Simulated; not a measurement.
**Redistribution: C2H5I + C3H7I → CH2I2 + C4H10**

Species: C2H5I (iodoethane) `CCI`, singlet; C3H7I (2-iodopropane) `CC(C)I`, singlet; CH2I2 (diiodomethane) `ICI`, singlet; C4H10 (isobutane) `CC(C)C`, singlet. The partners trade CH3 for I; both sit on C, so the bond types are kept.

Shapes, held fixed at every level: PBE0-D4/def2-TZVP. Programs: an electronic-structure code. The zero-point and thermal change to 298 K, harmonic and unscaled (PBE0-D4/def2-TZVP), is -1.5 kJ/mol.

Estimate the reaction enthalpy at 298 K.

From tabulated heats of formation (Active Thermochemical Tables, CRC Handbook of Chemistry and Physics), ΔH(298 K) = +31.5 kJ/mol. Nearest: HF/def2-TZVPP (-1.6); farthest: PBE-D4/def2-TZVPP (-6.0). 8 of 8 levels lie within 10 kJ/mol. The heats of C3H7I come from older tables and can be uncertain by 10 kJ/mol or more. The tabulated value of CH2I2 is in doubt (older tables, estimates, or at odds with other calculations) and kept here. For atoms past krypton def2 sets carry core potentials with scalar relativity. Outer-core shells of I are correlated in most correlated rows, in sets that cover them unevenly.

| level | kind | ΔH (kJ/mol) | computed − measured |
| --- | --- | --- | --- |
| HF/def2-TZVPP | Hartree–Fock | +29.9 | -1.6 |
| SPW92/def2-TZVPP | LDA | +26.4 | -5.1 |
| PBE-D4/def2-TZVPP | GGA | +25.5 | -6.0 |
| r2SCAN0-D4/def2-TZVPP | global hybrid | +28.6 | -2.9 |
| B2PLYP/def2-TZVPP | double hybrid | +26.1 | -5.4 |
| CCSD(T)/def2-SVP | coupled cluster or CI | +27.9 | -3.6 |
| CCSD/def2-SVP | coupled cluster or CI | +27.6 | -3.9 |
| CCSD(T)/def2-TZVPP | coupled cluster or CI | +26.4 | -5.1 |

Time and hardware: 28 timed runs behind this (inputs of 5 to 14 atoms) took 0.7 s to 2.6 min of wall time each (median 3.1 s), on 2 to 4 threads of Arm Neoverse V2 or Intel Xeon 6975P-C (where recorded). Among them: PBE-D4/def2-TZVPP single point (4 runs), 1.4 to 2.4 s each; PBE0-D4/def2-TZVP vibrational analysis (4 runs), 44 s to 2 min each. Each time covers all that its run computed. Some hosts were shared, so the times are rough. The program was a development build.
